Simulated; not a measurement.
Q: These are the eigenvalues of the occupied orbitals of an atom or ion with whole-number occupations (eV). Calculated with a radial shooting solver on a logarithmic mesh with Libxc functionals: non-relativistic Kohn-Sham, LDA (Slater exchange, Perdew-Wang correlation), spin-polarised, spherical densities, point nucleus.

| orbital | eigenvalue |
|---|---|
| 1s | -168361.1 |
| 2s | -30744.12 |
| 2p | -29987.30 |
| 3s | -8455.792 |
| 3p | -8063.773 |
| 3d | -7328.200 |
| 4s | -2479.800 |
| 4p | -2283.340 |
| 4d | -1912.574 |
| 4f | -1388.384 |
| 5s | -657.6092 |
| 5p | -568.8841 |
| 5d | -405.9513 |
| 5f | -192.2520 |
| 6s | -132.5103 |
| 6p | -99.8590 |
| 6d | -45.3547 |
| 7s | -15.0760 |
| 7p | -7.4538 |

Which element is it, and in what charge state? The configuration may be excited. Open shells, if any, are filled with parallel spins first.

A: Z = 118, oganesson, charge 0: Og in [Rn] 5f14 6d10 7s2 7p6. The list shows which subshells hold electrons but not how many an open one holds; the 1s level, -6187.2 hartree, gives Z - s = 111.2 by -(Z - s)^2/2, which with screening narrows Z to a few neighbours, and the depths of the outer levels then fix element, charge and occupations together.

Cost: the calculation behind this took 0.39 s on one thread (processor not recorded).
